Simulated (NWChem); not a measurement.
C$_{2}$H$_{10}$BN; SMILES of its parts B.CNC

```xyz
14

B      0.1063    -1.5667     0.0000
H     -0.3732    -2.0465    -1.0213
H      1.3335    -1.5667     0.0000
H     -0.3732    -2.0465     1.0213
C      0.1031     0.6958    -1.2171
N     -0.3356     0.0038     0.0000
C      0.1031     0.6958     1.2171
H     -0.2364     1.7438    -1.2287
H      1.2000     0.6626    -1.2575
H     -0.2882     0.1610    -2.0908
H     -1.3570    -0.0180     0.0000
H     -0.2364     1.7438     1.2287
H      1.2000     0.6626     1.2575
H     -0.2882     0.1610     2.0908
```
Atoms are numbered in this order, from 1.

Results from NWChem. Pople sets run with spherical d functions. STO-3G and 3-21G are far too small for this property and stand as cheap habits. Geometry: optimised at PBE0/def2-SVP. Vertical excitations in the gas phase; the lowest state need not have the same character in each row.

```tsv
level	basis functions	lowest excitation, singlet (eV)	orbital gap (eV)
PBE0/3-21G, TDA	56	8.09	9.43
PBE0/6-31G*, TDA	76	7.71	9.03
PBE0/6-31+G*, TDA	92	6.42	7.47
PBE0/def2-SVP, TDA	106	7.28	8.50
```
